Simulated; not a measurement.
Values are calculated unless marked as measured or tabulated.
Problem. All-electron atom: Ra III in [Hg] 6p5 6f1 (not the ground configuration). Code: a radial shooting solver on a logarithmic mesh with Libxc functionals. Model: scalar-relativistic Kohn-Sham, r2SCAN, spin-unpolarised, spherical densities, finite nucleus; meta-GGA in the generalised Kohn-Sham scheme; Fermi nuclear charge, rms radius 5.7211 fm. Some entries of the table are withheld. Estimate them.

| orbital | occ. | eigenvalue (eV) | r(max) (bohr) |
|---|---|---|---|
| 1s | 2 | -104262.1 | 0.008783 |
| 2s | 2 | -19212.41 | 0.05164 |
| 2p | 6 | -16195.60 | 0.04363 |
| 3s | 2 | (1) | 0.1458 |
| 3p | 6 | (2) | 0.1475 |
| 3d | 10 | -3151.276 | 0.1205 |
| 4s | 2 | -1199.546 | 0.3259 |
| 4p | 6 | -920.0541 | 0.3460 |
| 4d | 10 | -619.4914 | 0.3501 |
| 4f | 14 | -295.2119 | 0.3087 |
| 5s | 2 | (3) | 0.6897 |
| 5p | 6 | -182.7525 | (4) |
| 5d | 10 | -90.3021 | 0.8796 |
| 6s | 2 | -54.5974 | 1.516 |
| 6p | 5 | -34.9499 | 1.801 |
| 6f | 1 | (5) | 6.357 |

Solution. 
(1) 3s eigenvalue (eV): -4794.622
(2) 3p eigenvalue (eV): -3943.772
(3) 5s eigenvalue (eV): -266.1028
(4) 5p r(max) (bohr): 0.7651
(5) 6f eigenvalue (eV): -5.6169

The calculation behind this took 0.16 s on one thread (processor not recorded).
